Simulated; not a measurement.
Reactions of C₂H₅AlOS (`[CH3][AlH][C](=O)S`).

Gas-phase electronic energies from the program, PBE0-D4/def2-TZVP geometries. CBS: MP2 limit from def2 TZ/QZ plus the TZ coupled-cluster correction, frozen cores. This one scheme is used for every species, atoms too. Functionals use def2-TZVPP. No spin–orbit coupling; open shells (•) take unrestricted orbitals. Spin–orbit coupling would lower the free atoms: a little for Al, C, O, S. For Se outer-core shells are correlated without core-valence functions, so the limit isn't a true one: a few kJ/mol of doubt a bond, and 10 to 20 or more in all where bonds break to atoms. Scalar relativity is left out up to krypton. Each species was taken in one conformer, which may not be the lowest.

```json
{"reaction": "`[CH3][AlH][C](=O)S` → Al• + 2 C• + 5 H• + O• + S•", "r2SCAN-D4 (eV)": "37.20", "HF/CBS(def2) (eV)": "25.96", "CCSD/CBS(def2) (eV)": "36.14", "MP2/CBS(def2) (eV)": "37.62"}
{"reaction": "`[CH3][AlH][C](=O)S` + H₂O → `O=[C](S)[AlH][OH]` + CH₄", "r2SCAN-D4 (eV)": "-1.54", "HF/CBS(def2) (eV)": "-1.63", "CCSD/CBS(def2) (eV)": "-1.48", "MP2/CBS(def2) (eV)": "-1.50"}
{"reaction": "`[CH3][AlH][C](=O)S` + `O=C[SeH]` → `O=C[Se]C(=O)S` + `[CH3][AlH2]`", "r2SCAN-D4 (eV)": "0.28", "HF/CBS(def2) (eV)": "0.46", "CCSD/CBS(def2) (eV)": "0.39", "MP2/CBS(def2) (eV)": "0.27"}
{"reaction": "`[CH3][AlH][C](=O)S` + H₂ → `[CH3][AlH][CH]=O` + H₂S", "r2SCAN-D4 (eV)": "0.26", "HF/CBS(def2) (eV)": "-0.36", "CCSD/CBS(def2) (eV)": "-0.07", "MP2/CBS(def2) (eV)": "0.15"}
```

**Question.** Give the CCSD(T)/CBS values in the same order. (Estimate.)

**Answer.** Computed: 36.87, -1.47, 0.35, 0.05 eV.

Largest T1 diagnostic: 0.018, for Al•.

Wall times of runs on species here (2 to 10 atoms): PBE0-D4/def2-TZVPP single point (10 runs), 0.05 to 6 s each; r2SCAN-D4/def2-TZVPP single point (10 runs), 0.2 to 8.5 s each; PBE0-D4/def2-TZVP relaxation (10 runs), 0.15 s to 1.7 min each; CCSD(T)/def2-TZVPP single point (10 runs), 0.1 s to 6.2 min each; PBE0-D4/def2-TZVP vibrational analysis (9 runs), 0.15 s to 3.6 min each. They ran on 2 to 4 threads of Arm Neoverse N1 or Arm Neoverse V1 (where recorded). Some hosts were shared, and the program was a development build.
